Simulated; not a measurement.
Charge is removed step by step from the 3p3/2 level of Th, starting from [Ne] 3s2 3p(1/2: 2, 3/2: 4) 3d10 4s2 4p6 4d10 4f14 5s2 5p6 5d10 6s2 6p6 6d2 7s2. All-electron calculation, Dirac Kohn-Sham, LDA (Slater exchange, Perdew-Wang correlation), spin-unpolarised, spherical densities, finite nucleus; open shells fill j = l - 1/2 first; Fermi nuclear charge, rms radius 5.7848 fm. Program: a radial shooting solver on a logarithmic mesh with Libxc functionals.

removed (e),E - E(0) (eV),eigenvalue (eV),E minus straight line (eV)
0,0.000,-3971.5,0.000
0.1,397.55,-3979.5,-3.635
0.2,795.89,-3987.5,-6.470
0.3,1195.0,-3995.5,-8.502
0.4,1595.0,-4003.6,-9.729
0.5,1995.8,-4011.7,-10.146
0.6,2397.3,-4019.8,-9.752
0.7,2799.7,-4028.0,-8.543
0.8,3202.9,-4036.2,-6.516
0.9,3607.0,-4044.4,-3.670
1,4011.8,-4052.6,0.000

Removing the whole electron costs 4011.8 eV by Delta-SCF, against 3971.5 eV from minus the eigenvalue at the starting occupation. Slater's transition state (half an electron removed) gives 4011.7 eV. Integrating minus the eigenvalue over the occupation (Janak's theorem) gives 4011.8 eV. The mean slope of the eigenvalue, de/dn, is 81.2 eV per electron.

Cost: 11 timed runs behind this took 0.19 to 0.2 s of wall time each (median 0.19 s), on one thread (processor not recorded).
